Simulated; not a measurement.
Isomers of C$_{2}$H$_{6}$AlN, relaxed with PBE0-D4/def2-TZVP; electronic energies, one conformer each and not always the lowest. Functionals use def2-TZVPP; CBS adds triple-zeta CCSD(T) − MP2 to the MP2 limit of def2-TZVPP and def2-QZVPP.

Question: Order them by energy at frozen-core CCSD(T)/CBS, lowest first. (Estimate.)
A. `[NH2][Al]1[CH2][CH2]1`
B. `C=[C](N)[AlH2]`
C. `C[C](=N)[AlH2]`
D. `C[N]1[CH2][AlH]1`
E. `C[CH]1[NH][AlH]1`

Answer: A (0.0 kcal/mol), B (13.2 kcal/mol), C (14.9 kcal/mol), E (16.9 kcal/mol), D (23.0 kcal/mol).

Question: How do PBE-D4, B3LYP, MP2/CBS(def2), B2PLYP place them (kcal/mol, against `[NH2][Al]1[CH2][CH2]1`)? (Best estimate.)

Answer: The calculation gave: 
| isomer | PBE-D4 | B3LYP | MP2/CBS(def2) | B2PLYP |
| --- | --- | --- | --- | --- |
| `C[C](=N)[AlH2]` | 14.6 | 12.5 | 18.7 | 13.8 |
| `C=[C](N)[AlH2]` | 11.6 | 9.8 | 15.9 | 11.7 |
| `C[CH]1[NH][AlH]1` | 15.1 | 16.6 | 17.5 | 16.8 |
| `C[N]1[CH2][AlH]1` | 20.2 | 21.4 | 23.7 | 21.9 |

B3LYP here is the variant with VWN-RPA as its local correlation; programs differ in this.

Wall times of runs on species here (10 atoms): PBE-D4/def2-TZVPP single point (5 runs), 1.8 to 3.3 s each; PBE0-D4/def2-TZVP vibrational analysis (5 runs), 91 s to 2.7 min each. They ran on 2 threads of various Arm Neoverse and Intel Xeon processors. The hosts were shared, so the times are rough. The program was a development build.
